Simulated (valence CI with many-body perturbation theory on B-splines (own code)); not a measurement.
## Db82+: what each term of the Hamiltonian does

Computed by configuration interaction combined with many-body perturbation theory (CI+MBPT): five valence electrons over a frozen Dirac-Fock core [Ar], a basis of 7 s, 7 p, 8 d, 6 f, 4 g, 1 h functions for each j, with the one-electron correlation potential Σ1 (screened to all orders), the two-electron term Σ2, the three-electron term Σ3, Breit, model QED; selected single and double excitations, second order for the rest (own B-spline code, finite nucleus).

No measured spectrum was set against this ion. As an estimate, large intervals hold to a few tenths of a per cent, small ones and those within an open d or f shell to about a per cent. The list stops below the first excitations out of the core. Only levels of the ground parity were solved; by the run's estimate the other parity begins above the list, which can be wrong where configurations are misplaced.

Each rung adds one term. CI alone is the Dirac-Coulomb CI over the frozen core; QED comes last and gives the full result, which names the levels. Energies are above (3d3/2^4 3d5/2) J=5/2 on the same rung, in Ry.

Levels are named by their leading jj configuration (3d3/2^4 stands for four electrons in 3d with j = 3/2), which in mixed levels can hold well under half, so a name can repeat and another be missing. Letters in brackets count levels of one name in rising energy.

```tsv
Level	CI alone	Σ1	Σ2	Σ3	Breit	QED	Full
(3d3/2^3 3d5/2^2) J=5/2 [a]	25.905	+0.0605	+0.1012	+0.0140	-0.4470	+0.0611	25.694
(3d3/2^3 3d5/2^2) J=11/2	27.509	+0.0607	+0.1112	-0.0005	-1.0059	+0.0610	26.736
(3d3/2^3 3d5/2^2) J=7/2 [a]	27.231	+0.0606	+0.0879	+0.0109	-0.6349	+0.0610	26.816
(3d3/2^3 3d5/2^2) J=3/2	27.415	+0.0607	+0.0679	+0.0039	-0.4017	+0.0609	27.206
(3d3/2^3 3d5/2^2) J=9/2	28.161	+0.0609	+0.0855	+0.0073	-0.7870	+0.0611	27.589
(3d3/2^3 3d5/2^2) J=5/2 [b]	28.608	+0.0610	+0.0528	+0.0160	-0.6209	+0.0611	28.178
(3d3/2^3 3d5/2^2) J=7/2 [b]	29.077	+0.0611	+0.0561	+0.0013	-0.6412	+0.0610	28.616
(3d3/2^3 3d5/2^2) J=1/2	29.257	+0.0615	+0.0343	+0.0130	-0.4528	+0.0613	28.975
```

The middle columns are the shifts that each term adds.

**Question.** How does the ionisation energy move along the ladder, and which term matters most?

**Answer.** CI alone 11437, + Σ1 11439, + Σ2 11451, + Σ3 11451, + Breit 11443, + QED 11443 eV. The largest step is Σ2, 12 eV. NIST lists 11440 ± 170 eV (theoretical).

Run time: the run behind this took 63 s of wall time on one thread of Arm Neoverse V2. The host was shared with other jobs, which can slow a run.
